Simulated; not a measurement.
A nudged elastic band was laid between two geometries of H6InNSiSn (10 atoms, charge 0, multiplicity 1).

The calculation used RKS PBE-D4/def2-SVP.

| Property | Result |
| --- | --- |
| movable images | 9 |
| climbing image | yes |
| spring | 5.0 eV/Å² |
| optimiser | quadratic models (default) |
| start path | through a guess of the saddle point |
| force threshold | 0.05 eV/Å |
| iteration limit | 44 |
| end points | relaxed |

Initial state:

```xyz
10
Properties=species:S:1:pos:R:3
Sn -0.949 1.366 0.461
N 0.070 -0.024 -0.681
Si 0.919 -1.354 0.066
In 0.122 0.094 -2.839
H -1.653 2.451 -0.697
H -2.190 0.595 1.394
H 0.144 2.225 1.495
H 0.034 -2.290 0.861
H 2.042 -0.938 0.992
H 1.544 -2.176 -1.049
```

Final state:

```xyz
10
Properties=species:S:1:pos:R:3
Sn -1.020 1.190 0.590
N -0.280 -0.457 -0.482
Si 0.815 -1.709 0.477
In 1.672 -0.077 -1.838
H -2.508 1.640 -0.158
H -1.215 0.743 2.246
H 0.189 2.412 0.409
H -1.069 -0.931 -0.948
H 1.982 -0.628 0.574
H 1.516 -2.233 -0.868
```

**Question.** What changes between the two ends?

**Answer.** Bonds broken: Si3–H8. Bonds formed: N2–H8.

**Question.** Give the energies along the band, and the barrier.

**Answer.** It converged. The highest image is number 2 of 0 to 10, 238.5 kJ/mol above the first end and 184.7 kJ/mol above the last; the last end lies 53.8 kJ/mol above the first. Neighbouring images differ by up to 2.4 eV, so the band resolves the path poorly. A vibrational analysis at the climbing image gives one clearly imaginary mode, 1423i cm⁻¹: a first-order saddle point. The orbitals stay closed-shell, which can raise the energy where a bond breaks towards radicals; this wasn't checked here.

```json
{"image": "0", "path coordinate (Å)": "0.00", "energy (kJ/mol)": "0.0", "Si3–H8 (Å)": "1.51", "N2–H8 (Å)": "2.74"}
{"image": "1", "path coordinate (Å)": "1.17", "energy (kJ/mol)": "7.9", "Si3–H8 (Å)": "1.50", "N2–H8 (Å)": "2.62"}
{"image": "2", "path coordinate (Å)": "2.34", "energy (kJ/mol)": "238.5", "Si3–H8 (Å)": "1.58", "N2–H8 (Å)": "1.47"}
{"image": "3", "path coordinate (Å)": "2.76", "energy (kJ/mol)": "150.0", "Si3–H8 (Å)": "1.89", "N2–H8 (Å)": "1.08"}
{"image": "4", "path coordinate (Å)": "3.19", "energy (kJ/mol)": "87.6", "Si3–H8 (Å)": "2.23", "N2–H8 (Å)": "1.03"}
{"image": "5", "path coordinate (Å)": "3.61", "energy (kJ/mol)": "66.7", "Si3–H8 (Å)": "2.41", "N2–H8 (Å)": "1.03"}
{"image": "6", "path coordinate (Å)": "4.03", "energy (kJ/mol)": "59.1", "Si3–H8 (Å)": "2.46", "N2–H8 (Å)": "1.03"}
{"image": "7", "path coordinate (Å)": "4.46", "energy (kJ/mol)": "55.4", "Si3–H8 (Å)": "2.48", "N2–H8 (Å)": "1.03"}
{"image": "8", "path coordinate (Å)": "4.88", "energy (kJ/mol)": "54.5", "Si3–H8 (Å)": "2.48", "N2–H8 (Å)": "1.03"}
{"image": "9", "path coordinate (Å)": "5.30", "energy (kJ/mol)": "54.0", "Si3–H8 (Å)": "2.48", "N2–H8 (Å)": "1.03"}
{"image": "10", "path coordinate (Å)": "5.72", "energy (kJ/mol)": "53.8", "Si3–H8 (Å)": "2.49", "N2–H8 (Å)": "1.03"}
```

**Question.** What is the geometry of the highest image?

**Answer.** 
```xyz
10
Properties=species:S:1:pos:R:3:forces:R:3
Sn -1.001 1.280 0.512 0.00 0.00 -0.01
N -0.174 -0.270 -0.606 0.02 -0.01 0.03
Si 0.980 -1.555 0.224 -0.02 0.02 -0.01
In 0.800 -0.088 -2.587 0.00 0.00 -0.01
H -2.096 2.113 -0.535 0.00 0.00 0.00
H -1.836 0.570 1.853 0.00 0.00 0.00
H 0.243 2.348 1.076 0.00 0.00 0.00
H -0.594 -1.506 0.071 -0.01 -0.01 -0.01
H 2.071 -0.873 1.045 0.00 0.00 0.00
H 1.690 -2.071 -1.050 0.01 0.00 -0.01
```

Run time: 15 min on 2 threads of Intel(R) Xeon(R) Platinum 8259CL CPU @ 2.50GHz (Skylake/Cascade Lake), with other jobs on the host, peak memory 0.2 GiB.
